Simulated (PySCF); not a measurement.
# Two-component Hartree-Fock for Md⁷⁵⁺ (mendelevium, charge +75)

Start: [Ar] 3d8; 3d3/2 filled at m_j = -3/2, -1/2, +1/2, +3/2; 3d5/2 filled at m_j = -1/2, +1/2, +3/2, +5/2. Calculated with PySCF 2.14 in an even-tempered Gaussian basis (15 s from 29 bohr⁻², ratio 2.8; 13 p from 38 bohr⁻², ratio 2.8; 8 d from 38 bohr⁻², ratio 2.8; 3 f from 130 bohr⁻², ratio 3): generalised Hartree-Fock with the X2C-1e Hamiltonian and a Gaussian nucleus; one run each with spin-orbit coupling (SO) switched off, then screened by Boettger's factors.

```tsv
spinor shell	electrons	ε, spin-free (eV)	ε, screened SO (eV)	weight of nominal j (screened SO)	rms radius, screened SO (bohr)
1s1/2	2	-152241.5	-152096.8	1.000	0.0131
2s1/2	2	-34164.4	-34117.1	1.000	0.0532
2p1/2	2	-28541.1	-33211.2	1.000	0.0441
2p3/2	4	-28541.1	-27007.3	1.000	0.0548
3s1/2	2	-12654.3	-12640.4	1.000	0.134
3p1/2	2	-11069.9	-12256.8	1.000	0.126
3p3/2	4	-11069.9	-10664.8	1.000	0.146
3d3/2	4	-9957.8	-10137.2	0.999	0.124
3d5/2	4	-9957.8	-9830.5	1.000	0.129
```

```json
{"quantity": "E (hartree)", "spin-free": "-29692.86657", "screened SO": "-29859.29930"}
{"quantity": "M_J", "spin-free": "4", "screened SO": "4"}
{"quantity": "⟨J²⟩", "spin-free": "20.000", "screened SO": "20.000"}
{"quantity": "⟨L²⟩", "spin-free": "12.000", "screened SO": "13.650"}
{"quantity": "⟨S²⟩", "spin-free": "2.000", "screened SO": "1.920"}
```

Each row is a mean over spinors that exchange with the open shell spreads, by up to 54.169 eV (3p3/2).

Breit and QED terms are absent; they matter most for the inner s and p1/2 levels.

Densities and radii are taken from the X2C orbitals without a picture-change correction, which distorts them close to the nucleus.

Without spin-orbit coupling the j labels of p, d and f shells carry no meaning; the spin-free column gives the mean over the occupied spinors of each nl shell.

Of two timed runs behind this, the shorter took 8.5 s of wall time and the longer 15 s, on one thread of Arm Neoverse V1. The hosts were shared with other jobs. Work shared with other runs, such as the integrals, isn't counted.
